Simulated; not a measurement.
```yaml
crystal:
  periodic: [false, false, false]
  atoms:
    - {symbol: C, position_ang: [-0.545076, 0.302655, -1.236332]}
    - {symbol: Si, position_ang: [1.162572, 0.457672, -0.437378]}
    - {symbol: C, position_ang: [0.624274, -0.286172, 1.216510]}
    - {symbol: Ge, position_ang: [-1.202676, -0.487553, 0.463306]}
    - {symbol: H, position_ang: [-0.605617, -0.372505, -2.090194]}
    - {symbol: H, position_ang: [-1.027434, 1.243540, -1.502098]}
    - {symbol: H, position_ang: [1.637721, 1.865574, -0.326070]}
    - {symbol: H, position_ang: [2.215001, -0.337967, -1.129967]}
    - {symbol: H, position_ang: [0.677611, 0.384810, 2.074122]}
    - {symbol: H, position_ang: [1.098363, -1.230775, 1.484010]}
    - {symbol: H, position_ang: [-1.679765, -1.946551, 0.340583]}
    - {symbol: H, position_ang: [-2.277972, 0.352171, 1.177410]}
basis:
  gaussian: {orbitals: LANL2DZ}
hamiltonian: {xc: {name: B3LYP}, dispersion: d4}
scf: {lower_state_search: light}
```

```sh
$ dft run in.yaml --threads 4 --pin off --events-out ev --progress --plain --max-ram 10444MiB
```

Output, abridged:

```
Error: <dir> can't be read: No such file or directory (os error 2)
```
